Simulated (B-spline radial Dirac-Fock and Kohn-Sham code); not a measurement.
# Diagram lines of At⁶⁴⁺

System: astatine as At⁶⁴⁺, [Ar] 3d3.

Input file task.json (cfg lists n, l and occupation; rrms is the nuclear radius in fm):

```json
{"items": [{
  "Z": 85,
  "q": 64,
  "cfg": [[1, 0, 2], [2, 0, 2], [2, 1, 6], [3, 0, 2], [3, 1, 6], [3, 2, 3]],
  "A": 210,
  "rrms": 5.5391,
  "do": ["binding"]
}]}
```

Run with: `python xray_run.py task.json out`

Calculated with an atomic code on a B-spline grid, using ΔSCF Dirac-Fock with Breit, self-energy and vacuum polarisation, finite nucleus, configuration average. A line energy is the difference of two single-hole energies; the list is a selection of electric-dipole transitions between resolved j subshells. Correlation and solid-state effects are left out.

```csv
line,energy (eV),wavelength (Å)
Kβ1,93045.4,0.13325
Kβ3,92379.9,0.13421
Kα1,81657.9,0.15183
Kα2,79052.0,0.15684
Lβ3,14663.6,0.84553
Lβ4,13998.1,0.88572
Lη,13048.3,0.95019
Lℓ,10442.4,1.1873
```
